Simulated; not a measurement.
Cost and result for the atomization energy of C2H7FGaNO (`CC(F)[O][GaH][NH2]`) (13 atoms, 12 bonds).

Z-matrix (Å, degrees):
```
C
C 1 1.508
H 1 1.093 2 109.9
H 1 1.091 2 109.4 3 -119.6
H 1 1.091 2 110.7 3 120.2
F 2 1.407 1 107.4 3 -61.2
O 2 1.360 1 114.2 3 59.9
H 2 1.097 1 111.7 3 -176.1
Ga 7 1.808 2 121.6 1 -79.7
N 9 1.802 7 109.1 2 -164.9
H 9 1.546 7 124.6 2 18.4
H 10 1.004 9 124.4 7 179.4
H 10 1.005 9 122.6 7 5.7
```

Total charge 0; spin multiplicity 1. Correlated methods include outer-core shells of Ga, which these sets cover unevenly. Scalar relativity is left out up to krypton. All single points use the PBE0-D4/def2-TZVP geometry. It is one conformer, not always the lowest. Program: an electronic-structure code. All runs use 2 threads of an AMD EPYC 7R13 on a shared host and a share of an NVIDIA H100 80 GB. Times are those of one run each, without the atoms' runs, and a repeat can differ threefold. Electronic energies, without spin–orbit coupling; frozen cores. CCSD(T)/CBS adds CCSD(T) − MP2 in def2-TZVPP to the MP2 limit, and its time is that of the two runs behind it. T1 = 0.013. With those shells the extrapolation isn't a true limit. B3LYP takes the VWN-RPA correlation (the form of Gaussian; ORCA's B3LYP/G).

CCSD(T)/CBS is a level of theory with its own doubt, some kJ/mol a heavy atom from the limit and from the frozen cores, so smaller differences don't rank the functionals.

```csv
level,functions,wall time
r2SCAN-D4/def2-TZVPP (with forces),301,4.4 s
ωB97X-V/def2-TZVPP,301,5 s
BHLYP-D4/def2-TZVPP,301,5.5 s
CCSD(T)/def2-SVP,137,5.5 s
PBE-D4/def2-TZVPP (with forces),301,6.5 s
B97M-V/def2-TZVPP,301,6.5 s
B3LYP-D4/def2-TZVPP (with forces),301,6.5 s
PBE0-D4/def2-TZVPP,301,7.5 s
MP2/def2-QZVPP,584,9.5 s
PBE-QIDH/def2-TZVPP,301,12 s
BLYP-D4/def2-TZVPP,301,13 s
CCSD(T)/def2-TZVPP,301,20 s
CCSD(T)/CBS(def2),–,30 s
```

Problem. What atomization energy does each give, and how far from CCSD(T)/CBS? (Estimate.)

Solution. The calculation gave: 
```tsv
level	atomization (kJ/mol)	difference from CCSD(T)/CBS	per bond
r2SCAN-D4/def2-TZVPP (with forces)	4726.6	-4.7	-0.4
ωB97X-V/def2-TZVPP	4738.5	7.2	0.6
BHLYP-D4/def2-TZVPP	4543.4	-187.9	-15.7
CCSD(T)/def2-SVP	4467.0	-264.3	-22.0
PBE-D4/def2-TZVPP (with forces)	4818.9	87.6	7.3
B97M-V/def2-TZVPP	4715.9	-15.4	-1.3
B3LYP-D4/def2-TZVPP (with forces)	4703.1	-28.2	-2.4
PBE0-D4/def2-TZVPP	4711.0	-20.3	-1.7
MP2/def2-QZVPP	4775.3	44.0	3.7
PBE-QIDH/def2-TZVPP	4682.4	-48.9	-4.1
BLYP-D4/def2-TZVPP	4709.7	-21.6	-1.8
CCSD(T)/def2-TZVPP	4609.9	-121.4	-10.1
CCSD(T)/CBS(def2)	4731.3	0.0	0.0
```

From BLYP to BHLYP (50 % exact exchange), in def2-TZVPP and without D4, the atomization energy moves by −141.5 kJ/mol: exact exchange takes away binding that semilocal exchange gives to molecules. Leaving LDA and LC-ωPBE aside and taking each functional with its dispersion term where it has one, the values spread over 275.5 kJ/mol, from BHLYP-D4 to PBE-D4. LDA lies +682.0 kJ/mol from PBE without D4, its usual overbinding. At CCSD(T), def2-SVP lies −264.3 kJ/mol from the extrapolated value and def2-TZVPP −121.4 kJ/mol: correlation converges slowly with the basis, and small sets miss more of it in the bonded molecule than in its fragments.
